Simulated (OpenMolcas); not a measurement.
## d9 ions of charge +2 down a group with 6 hydrogen cyanide (N-bound) ligands in octahedral coordination

- Program: OpenMolcas
- Method: CASSCF
- Spin-orbit coupling: RASSI with atomic mean-field integrals over the reference wave functions

The d shell is active. Anionic complexes are neutralised by point charges behind the ligands. Distances were set from a Shannon-type radius of the metal (high-spin where two are listed, low-spin for CN, NH3 and NCH) plus a fixed donor radius (NCH 1.38 Å). Ligand basis ANO-RCC-VDZP, DKH2 Hamiltonian. States (labels of O, the rotations of Oh). Energies in cm-1 above the lowest state or level, χT in cm3 K/mol; 10Dq is the gap between the two states. Spin-only χT is S(S+1) / 2 for the spin of the ground state.

```csv
Ion,Shell,R (Å),Metal basis,Ground state,First state of that spin,10Dq,First gap with spin-orbit (degeneracies),χT at 300 K,Spin-only χT
Cu2+,3d9,2.11,ANO-RCC-VTZP,2E,2T2 6469,6469,"5809 (4, 2)",0.597,0.375
Ag2+,4d9,2.32,ANO-RCC-VDZP,2E,2T2 9928,9928,"8596 (4, 2)",0.623,0.375
```

The rows also differ in their metal basis, so part of each step comes from that.

|10Dq| changes by a factor of 9928 / 6469 = 1.53 from Cu2+ to Ag2+.

χT departs most from the spin-only value for Ag2+, by +0.248 cm3 K/mol.

An orbital doublet at a regular site is open to a Jahn-Teller distortion, which this geometry leaves out. Ligand-to-metal charge-transfer states are missing. No π* orbital is active, which lowers the field, and the bond length is a model value, so 10Dq can be off either way by tens of per cent, and charge-transfer states below the high d-d states are missing. With metal d orbitals alone the field can be off either way by tens of per cent (holds for Ag2+). No measured value stands beside these numbers; the geometry is a model, was not optimised and need not be the one that this ion takes.

Run times: of two timed runs behind this (inputs of 19 atoms), the shorter took 30 s of wall time and the longer 43 s, on one thread of Arm Neoverse V1 or Arm Neoverse V2. Launch command: `OMP_NUM_THREADS=1 MOLCAS_MEM=2457 MOLCAS_PROJECT=a pymolcas a.inp > a.log`. The hosts were shared, so the times are rough.
